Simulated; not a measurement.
Ideal-gas functions of C2H2BBr, SMILES `BrB1C=C1` at 400 K and 1 bar, from a frequency run at PBE0-D4/def2-TZVP.

Molar mass 116.75 g/mol, point group C2v (symmetry number 2), electronic degeneracy 1, moments of inertia 15.396, 218.154, 233.551 u Å². Harmonic wavenumbers (cm⁻¹, unscaled): 289, 322, 437, 780, 909, 939, 1024, 1220, 1319, 1599, 3225, 3247.

Use S(trans) = R[1.5 ln M + 2.5 ln T − 1.1517]; rotational temperatures θ = 24.2544 K / I; S(rot) = R[ln(√π/σ · √(T³/θAθBθC)) + 1.5]; for each mode x = 1.438777 ν̃/T, S = R[x/(eˣ − 1) − ln(1 − e⁻ˣ)] and H = RT x/(eˣ − 1); 1 cm⁻¹ = 0.0119627 kJ/mol; R = 8.31446 J/(mol·K).

By hand: the entropy, in J/(mol·K).

Translation 174.3. Rotation: θ = 1.5754, 0.1112, 0.1039 K, giving 102.8. Vibration, mode by mode: 8.36, 7.54, 5.36, 2.02, 1.40, 1.28, 1.00, 0.56, 0.42, 0.18, 0.00, 0.00, in all 28.1. Electronic 0.0. Sum 305.2 J/(mol·K).

By hand: H − E and G − E in kJ/mol, counted from the electronic energy.

Zero-point energy ½ × 15310 × 0.0119627 = 91.6; thermal vibration 7.2; translation, rotation and pV give 4 RT = 13.3. H − E = 112.1 kJ/mol, and G − E = 112.1 − 400 × 305.2/1000 = -10.0 kJ/mol.

Vibration gives 9 % of the entropy.

Wall-clock times of runs on this molecule (6 atoms): PBE0-D4/def2-TZVP relaxation, 16 s; PBE0-D4/def2-TZVP vibrational analysis, 82 s. They ran on 2 threads of Arm Neoverse V1. The hosts were shared, and the program was a development build.
